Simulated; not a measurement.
Isolated molecules relaxed with PBE0-D4/def2-TZVP; ΔE leaves out vibrations. CCSD(T)/CBS is the MP2 limit (def2-TZVPP, def2-QZVPP) plus CCSD(T) − MP2 in def2-TZVPP, frozen cores. This one scheme is used for every species. DFT in def2-TZVPP. B3LYP here is the variant with VWN-RPA as its local correlation; programs differ in this. HSE06 is defined as in plane-wave codes. Triplets are unrestricted, without spin–orbit coupling. One conformer a species, not always the lowest.

Reaction (formal loss of a carbene): `C[SiH2][SiH](C)F` → `C[SiH](F)[SiH3]` + `[CH2]` (triplet)

`C[SiH2][SiH](C)F`:

```xyz
14

C    -0.450    2.515   -0.192
Si    0.633    1.007    0.079
Si   -0.602   -0.987    0.006
C     0.452   -2.514    0.152
F    -1.391   -1.041   -1.401
H    -0.947    2.460   -1.163
H    -1.220    2.582    0.579
H     0.144    3.431   -0.163
H     1.300    1.078    1.412
H     1.712    0.950   -0.950
H    -1.647   -0.993    1.070
H    -0.160   -3.416    0.081
H     1.212   -2.547   -0.631
H     0.962   -2.524    1.120
```

`C[SiH](F)[SiH3]`:

Z-matrix (Å, degrees):
```
C
Si 1 1.860
H 1 1.092 2 111.3
H 1 1.094 2 110.0 3 -119.9
H 1 1.093 2 110.6 3 120.7
F 2 1.611 1 108.7 3 -62.3
Si 2 2.346 1 112.5 3 57.7
H 2 1.489 1 110.1 3 -178.9
H 7 1.487 2 111.3 1 -179.0
H 7 1.488 2 110.7 1 -57.7
H 7 1.490 2 108.9 1 61.3
```

`[CH2]` (triplet):

Z-matrix (Å, degrees):
```
C
H 1 1.079
H 1 1.079 2 134.9
```

```csv
level,ΔE (kJ/mol),difference from CCSD(T)/CBS
revPBE-D4,466.9,-7.5
r2SCAN-D4,453.5,-20.9
PBE0-D4,472.6,-1.8
B3LYP-D4,466.6,-7.8
CAM-B3LYP-D4,470.2,-4.2
ωB97M-V,477.7,3.3
B2PLYP,464.1,-10.3
HSE06,467.6,-6.8
LC-ωPBE,463.8,-10.6
RPA@PBE/def2-TZVPP,451.8,-22.6
HF/def2-SVP,325.6,-148.8
CCSD/def2-SVP,437.7,-36.7
SCS-MP2/def2-TZVPP,474.8,0.4
CCSD/def2-TZVPP,450.1,-24.3
HF/CBS(def2),323.0,-151.4
MP2/CBS(def2),489.6,15.2
CCSD(T)/CBS,474.4,0
```

Largest T1 diagnostic among the species: 0.012.

At CCSD(T), def2-SVP lies −28.7 kJ/mol from the extrapolated value and def2-TZVPP −12.8 kJ/mol. Leaving LDA and LC-ωPBE aside and taking each functional with its dispersion term where it has one, the values, not all of them listed here, spread over 33.9 kJ/mol, from r2SCAN0-D4 to ωB97X-V. LDA lies +69.8 kJ/mol from PBE without D4.

CCSD(T)/CBS has its own doubt, a few kJ/mol and more with outer-core shells, so smaller differences from it don't rank the levels.

Wall times of runs on species here (3 to 14 atoms): revPBE-D4/def2-TZVPP single point (3 runs), 0.46 to 1.8 s each; PBE0-D4/def2-TZVPP single point (3 runs), 0.5 to 2 s each; r2SCAN-D4/def2-TZVPP single point (3 runs), 0.91 to 3.8 s each; B97M-V/def2-TZVPP single point (3 runs), 1.1 to 5.5 s each; PBE0-D4/def2-TZVP relaxation (3 runs), 2.4 to 16 s each; PBE0-D4/def2-TZVP vibrational analysis (3 runs), 1.9 s to 1.8 min each. They ran on 2 to 4 threads of various AMD EPYC and Intel Xeon processors. The hosts were shared, so the times are rough. The program was a development build.
